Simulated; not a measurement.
Reactions of C$_{2}$H$_{7}$GeNSi, SMILES `N=C=C[SiH2][GeH3]`.

Calculated with an electronic-structure code (gas phase, PBE0-D4/def2-TZVP geometries, no zero-point term in ΔE). CCSD(T)/CBS is the MP2 limit (def2-TZVPP, def2-QZVPP) plus CCSD(T) − MP2 in def2-TZVPP, frozen cores. This one scheme is used for every species. def2 core potentials past Kr. For Ge, Sn outer-core shells are correlated without core-valence functions, which leaves a few kJ/mol of doubt a bond. Scalar relativity is left out up to krypton. One conformer a species, not always the lowest.

Task: Order these by ΔE at CCSD(T)/CBS, lowest first. (Estimate.)
A. `N=C=C[SiH2][GeH3]` + `[F][SnH]([F])[F]` → `[F][Sn]([F])([F])[GeH3]` + `N=C=C[SiH3]`
B. `N=C=C[SiH2][GeH3]` + `CSCF` → `CS[SiH2][GeH3]` + `N=C=CCF`
C. `N=C=C[SiH2][GeH3]` + `N=CO` → `N=C=CC(=N)O` + `[SiH3][GeH3]`
D. `N=C=C[SiH2][GeH3]` + `FCS` → `S[SiH2][GeH3]` + `N=C=CCF`
E. `N=C=C[SiH2][GeH3]` + `OC(F)(F)F` → `FC(F)(F)[O][GeH3]` + `N=C=C[SiH3]`
F. `N=C=C[SiH2][GeH3]` + `ClBCl` → `ClB(Cl)[SiH2][GeH3]` + `C=C=N`
G. `N=C=C[SiH2][GeH3]` + `O[SiH2][SiH3]` → `[SiH3][SiH2][SiH2][GeH3]` + `N=C=CO`

Result: A (-50.7 kJ/mol), D (-40.3 kJ/mol), B (-29.7 kJ/mol), E (-14.9 kJ/mol), F (+29.8 kJ/mol), C (+42.1 kJ/mol), G (+196.7 kJ/mol).

Largest T1 diagnostic: 0.015, for `N=C=CC(=N)O`.

Wall-clock times of runs on species here: PBE0-D4/def2-TZVP vibrational analysis (18 runs), 13 s to 4.4 min each. They ran on 2 to 8 threads of various AMD EPYC, Arm Neoverse and Intel Xeon processors (where recorded). Some shared hosts; development build.
